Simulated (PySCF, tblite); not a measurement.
Isomers of [C7H18P]+ (charge +1), one GFN2-xTB conformer each. Single-point energies are computed at PBE0/pcSseg-1 (PySCF, gas phase, no added dispersion term), electronic only.

| SMILES | GFN2-xTB relative energy (kcal/mol) |
| --- | --- |
| CC[P+](C)(CC)CC | 0.0 |
| CCC[PH2+]C(C)(C)C | 9.1 |
| CCCC[P@@H+](C)CC | 5.5 |

Conformers: `[CH3:1][CH2:2][P+:3]([CH3:4])([CH2:5][CH3:6])[CH2:7][CH3:8]` (charge +1) with C1–C2–P3–C4 62°, C2–P3–C5–C6 -60°, C2–P3–C7–C8 179°; `[CH3:1][CH2:2][CH2:3][PH2+:4][C:5]([CH3:6])([CH3:7])[CH3:8]` (charge +1) with C1–C2–C3–P4 -55°, C2–C3–P4–C5 -161°; `[CH3:1][CH2:2][CH2:3][CH2:4][P@@H+:5]([CH3:6])[CH2:7][CH3:8]` (charge +1) with C1–C2–C3–C4 58°, C2–C3–C4–P5 52°, C3–C4–P5–C6 55°, C4–P5–C7–C8 178°.

Problem. What does PBE0/pcSseg-1 give for the same structures?

Solution. 
```json
{"SMILES": "CC[P+](C)(CC)CC", "PBE0/pcSseg-1 E (Eh)": "-618.21388", "PBE0/pcSseg-1 (kcal/mol)": "0.0", "GFN2-xTB (kcal/mol)": "0.0", "point group": "Cs"}
{"SMILES": "CCCC[P@@H+](C)CC", "PBE0/pcSseg-1 E (Eh)": "-618.19171", "PBE0/pcSseg-1 (kcal/mol)": "13.9", "GFN2-xTB (kcal/mol)": "5.5", "point group": "C1"}
{"SMILES": "CCC[PH2+]C(C)(C)C", "PBE0/pcSseg-1 E (Eh)": "-618.17498", "PBE0/pcSseg-1 (kcal/mol)": "24.4", "GFN2-xTB (kcal/mol)": "9.1", "point group": "C1"}
```

Both levels put the same isomer lowest; measured from each level's own lowest isomer, the values differ by up to 15.3 kcal/mol (CCC[PH2+]C(C)(C)C: 9.1 against 24.4). 

Problem. Which frontier levels and rotational constants go with these structures?

Solution. 
| SMILES | HOMO (eV, PBE0/pcSseg-1) | LUMO (eV) | A, B, C (MHz) |
| --- | --- | --- | --- |
| CC[P+](C)(CC)CC | -13.60 | -3.16 | 1882, 1280, 1023 |
| CCCC[P@@H+](C)CC | -13.13 | -3.68 | 2808, 847.9, 789.9 |
| CCC[PH2+]C(C)(C)C | -13.48 | -4.14 | 3147, 838.9, 802.3 |

Problem. What happens when harmonic zero-point energies from GFN2-xTB frequencies are added?

Solution. 
```tsv
SMILES	ZPE (kcal/mol)	electronic (kcal/mol)	with ZPE (kcal/mol)
CC[P+](C)(CC)CC	145.7	0.0	0.0
CCCC[P@@H+](C)CC	145.8	13.9	14.0
CCC[PH2+]C(C)(C)C	145.0	24.4	23.8
```

The zero-point energies span 0.8 kcal/mol. The order is unchanged.

Wall-clock times with 26 atoms in the input, where recorded: PBE0/pcSseg-1 NMR shielding in PySCF (3 runs), 49 s to 2.4 min each. They ran on one thread of Arm Neoverse V1 (where recorded). Each time covers all that its run computed. Some hosts were shared with other jobs.
